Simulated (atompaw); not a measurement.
**Cutoff test, Ra (Z = 88), PAW (atompaw)**

| Property | Result |
| --- | --- |
| Element | radium |
| Generator | atompaw 4.2.0.5 |
| Type | PAW |
| Functional | PBE |
| Relativity | scalar-relativistic |
| Frozen core | [Xe] 4f14 5d10 |
| Valence charge | 10 |
| Reference configuration | 6s2 6p6 6d0 7s1 7p1 |
| Partial waves | 6s (bound): rc 2.95 bohr; 7s (bound): rc 3.00 bohr; 6p (bound): rc 3.00 bohr; 7p (bound): rc 3.00 bohr; 6d (bound, empty): rc 3.00 bohr; 6d channel at 3.35 Ry: rc 3.00 bohr |
| Local potential | bessel scheme, radius 2.75 bohr |
| Core correction | smooth core density matched at 2.05 bohr |
| Augmentation charge | besselshape compensation charge, radius 2.40 bohr; PAW radius 3.00 bohr; waves and projectors: modrrkj vanderbiltortho |

The pseudo-atom Hamiltonian at the reference potential is diagonalised in spherical Bessel functions j_l(qr) that vanish at 20 bohr, with q² up to the cutoff. All-electron valence levels (Ry): 6s -2.6721, 7s -0.2954, 6p -1.3171, 7p -0.1185, 6d -0.1618.

Task: How do the lowest levels (Ry) of each channel move with the cutoff, and are there ghosts?

Result:

| cutoff (Ry) | s #1 | s #2 | p #1 | p #2 | d #1 | f #1 | Σ f·Δε (mRy) |
| --- | --- | --- | --- | --- | --- | --- | --- |
| 8 | -2.6715 | -0.2954 | -1.3165 | -0.1184 | -0.1617 | 0.0570 | 5.2 |
| 10 | -2.6719 | -0.2954 | -1.3166 | -0.1185 | -0.1617 | 0.0570 | 3.6 |
| 12 | -2.6720 | -0.2954 | -1.3169 | -0.1185 | -0.1618 | 0.0570 | 1.3 |
| 15 | -2.6720 | -0.2954 | -1.3171 | -0.1185 | -0.1618 | 0.0570 | 0.4 |
| 18 | -2.6721 | -0.2954 | -1.3171 | -0.1185 | -0.1618 | 0.0570 | 0.3 |
| 21 | -2.6721 | -0.2954 | -1.3171 | -0.1185 | -0.1618 | 0.0570 | 0.1 |
| 400 | -2.6721 | -0.2954 | -1.3171 | -0.1185 | -0.1618 | 0.0570 | 0.0 |

Result: no extra level below or beside the all-electron valence levels (s, p, d, f tested); 10 mRy is reached at 8 Ry and 1 mRy at 15 Ry.

Time and hardware: the atompaw run behind this took 20 s on one thread (processor not recorded).
